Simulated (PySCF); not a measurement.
H$_{5}$BClNO$_{2}$ (SMILES N.OB(O)Cl), singlet, at the geometry of the source list; HF/6-31G, SS(V)PE(tetrahydrofuran) run with PySCF.

Here is a job for PySCF.
```python
from pyscf import gto, scf, solvent

mol = gto.Mole()
mol.atom = '''
    B    -0.48280000    0.48710000    0.40410000
    Cl   -0.13670000    2.20320000    0.10880000
    O    -0.06390000    0.03950000    1.63220000
    H    -0.26660000   -0.87100000    1.84810000
    O    -1.59460000    0.00910000   -0.24710000
    H    -2.01000000   -0.76140000    0.13530000
    N     0.96170000   -0.22600000   -0.80530000
    H     1.18820000   -1.21010000   -0.74060000
    H     1.77870000    0.33490000   -0.60070000
    H     0.62610000   -0.00530000   -1.73480000
'''
mol.basis = '6-31g'
mol.verbose = 4
mol.build()

mf = scf.RHF(mol)
mf = mf.PCM()
mf.with_solvent.method = 'SS(V)PE'
mf.with_solvent.eps = 7.4257
mf.kernel()
```

Question: What does PySCF print? Leave out banner, timings and long lists.

Answer: 
```
PySCF version 2.14.0

[INPUT] verbose = 4
[INPUT] num. atoms = 10
[INPUT] num. electrons = 50
[INPUT] charge = 0
[INPUT] spin (= nelec alpha-beta = 2S) = 0
[INPUT] symmetry False subgroup None
[INPUT] Mole.unit = angstrom
[INPUT] Symbol           X                Y                Z      unit          X                Y                Z       unit  Magmom
[INPUT]  1 B     -0.482800000000   0.487100000000   0.404100000000 AA   -0.912359772940   0.920485595276   0.763638326937 Bohr   0.0
[INPUT]  2 Cl    -0.136700000000   2.203200000000   0.108800000000 AA   -0.258325561228   4.163444597642   0.205602202353 Bohr   0.0
[INPUT]  3 O     -0.063900000000   0.039500000000   1.632200000000 AA   -0.120753499360   0.074644181920   3.084410980515 Bohr   0.0
[INPUT]  4 H     -0.266600000000  -0.871000000000   1.848100000000 AA   -0.503800984809  -1.645951454496   3.492402850809 Bohr   0.0
[INPUT]  5 O     -1.594600000000   0.009100000000  -0.247100000000 AA   -3.013357278231   0.017196507734  -0.466951325380 Bohr   0.0
[INPUT]  6 H     -2.010000000000  -0.761400000000   0.135300000000 AA   -3.798349510376  -1.438837471244   0.255679944654 Bohr   0.0
[INPUT]  7 N      0.961700000000  -0.226000000000  -0.805300000000 AA    1.817349613994  -0.427078104152  -1.521796448112 Bohr   0.0
[INPUT]  8 H      1.188200000000  -1.210100000000  -0.740600000000 AA    2.245372581208  -2.286757583336  -1.399531167853 Bohr   0.0
[INPUT]  9 H      1.778700000000   0.334900000000  -0.600700000000 AA    3.361255857764   0.632869279117  -1.135158483026 Bohr   0.0
[INPUT] 10 H      0.626100000000  -0.005300000000  -1.734800000000 AA    1.183157526590  -0.010015548460  -3.278296880895 Bohr   0.0

nuclear repulsion = 233.838069967377
number of shells = 37
number of NR pGTOs = 154
number of NR cGTOs = 59
basis = 6-31g
ecp = {}

******** <class 'pyscf.solvent._attach_solvent.PCMRHF'> ********
method = PCMRHF
initial guess = minao
damping factor = 0
level_shift factor = 0
DIIS = <class 'pyscf.scf.diis.CDIIS'>
diis_start_cycle = 1
diis_space = 8
diis_damp = 0
SCF conv_tol = 1e-09
SCF conv_tol_grad = None
SCF max_cycles = 50
direct_scf = True
direct_scf_tol = 1e-13
******** <class 'pyscf.solvent.pcm.PCM'> (In testing) ********

WARN: PCM is an experimental feature. It is still in testing.
Features and APIs may be changed in the future.

lebedev_order = 29 (302 grids per sphere)
eps = 7.4257
frozen = False
Set gradient conv threshold to 3.16228e-05
Initial guess from minao.
PCM E_diel = -0.000290390980609479
Solvent Energy = -0.000290390980609479
init E= -691.937518323401
  HOMO = -0.32704292084715  LUMO = 0.110498740114306  gap/eV = 11.90612
PCM E_diel = -0.0389518318629273
Solvent Energy = -0.0389518318629273
cycle= 1 E= -691.205052896393  delta_E= 0.732  |g|= 0.64  |ddm|= 2.75
  HOMO = -0.414122358604198  LUMO = 0.195771253265311  gap/eV = 16.59605
PCM E_diel = -0.0298215602795718
Solvent Energy = -0.0298215602795718
cycle= 2 E= -691.284456029312  delta_E= -0.0794  |g|= 0.324  |ddm|=  0.8
  HOMO = -0.426743656538822  LUMO = 0.195289621535919  gap/eV = 16.92639
PCM E_diel = -0.0311366665324372
Solvent Energy = -0.0311366665324372
cycle= 3 E= -691.303696813472  delta_E= -0.0192  |g|= 0.0465  |ddm|= 0.241
  HOMO = -0.430899968584551  LUMO = 0.200043680578661  gap/eV = 17.16885
PCM E_diel = -0.03067102926979
Solvent Energy = -0.03067102926979
cycle= 4 E= -691.304393408845  delta_E= -0.000697  |g|= 0.00828  |ddm|= 0.0704
  HOMO = -0.42959418571143  LUMO = 0.2002231936439  gap/eV = 17.13820
PCM E_diel = -0.0305961028767732
Solvent Energy = -0.0305961028767732
cycle= 5 E= -691.304420349341  delta_E= -2.69e-05  |g|= 0.00224  |ddm|= 0.0156
  HOMO = -0.430203693672061  LUMO = 0.200124790070538  gap/eV = 17.15211
PCM E_diel = -0.0305676915153102
Solvent Energy = -0.0305676915153102
cycle= 6 E= -691.304423585416  delta_E= -3.24e-06  |g|= 0.000749  |ddm|= 0.00648
  HOMO = -0.430154731461468  LUMO = 0.200172550938456  gap/eV = 17.15208
PCM E_diel = -0.0305560005989567
Solvent Energy = -0.0305560005989567
cycle= 7 E= -691.304423842774  delta_E= -2.57e-07  |g|= 0.000231  |ddm|= 0.00145
  HOMO = -0.43018408499525  LUMO = 0.200171007016646  gap/eV = 17.15284
PCM E_diel = -0.0305500480898588
Solvent Energy = -0.0305500480898588
cycle= 8 E= -691.304423875981  delta_E= -3.32e-08  |g|= 3.86e-05  |ddm|= 0.000668
  HOMO = -0.430189607084626  LUMO = 0.200171642396259  gap/eV = 17.15300
PCM E_diel = -0.0305492285195025
Solvent Energy = -0.0305492285195025
cycle= 9 E= -691.304423876994  delta_E= -1.01e-09  |g|= 7.89e-06  |ddm|= 0.000112
  HOMO = -0.430188225122338  LUMO = 0.20017187705769  gap/eV = 17.15297
PCM E_diel = -0.0305491802236286
Solvent Energy = -0.0305491802236286
cycle= 10 E= -691.304423877032  delta_E= -3.75e-11  |g|= 2.51e-06  |ddm|= 1.72e-05
  HOMO = -0.430188744296322  LUMO = 0.200171742484049  gap/eV = 17.15298
PCM E_diel = -0.0305491924237628
Solvent Energy = -0.0305491924237628
Extra cycle  E= -691.304423877038  delta_E= -5.91e-12  |g|= 1.22e-06  |ddm|= 3.95e-06
converged SCF energy = -691.304423877038
```
